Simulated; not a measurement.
Charge is removed step by step from the 3p down level of Kr19+, starting from [Ne] 3s2 3p(up 3, down 2). Level of theory: scalar-relativistic Kohn-Sham, SCAN, spin-polarised, spherical densities, finite nucleus; meta-GGA in the generalised Kohn-Sham scheme; Fermi nuclear charge, rms radius 4.1884 fm (a radial shooting solver on a logarithmic mesh with Libxc functionals). At the starting occupation the eigenvalue is -814.30 eV. Estimate the energy to remove one whole electron from this level, the eigenvalue at the end, and how far E(n) bends from a straight line.

Answer. Delta-SCF 836.81 eV; final eigenvalue -859.49 eV; the deviation from the straight line is -5.623 eV at 0.5 electron removed, the largest on the grid computed. Slater's transition state (half an electron removed) gives 836.98 eV. Integrating minus the eigenvalue over the occupation (Janak's theorem) gives 836.95 eV. In this scalar-relativistic scheme the density is built from large components alone, so the theorem holds only approximately. The mean slope of the eigenvalue, de/dn, is 45.2 eV per electron. Ionisation energy of Kr19+ in the NIST Atomic Spectra Database: 832 eV (semi-empirical).

Timing: 9 timed runs behind this took 0.11 s of wall time each, on one thread (processor not recorded).
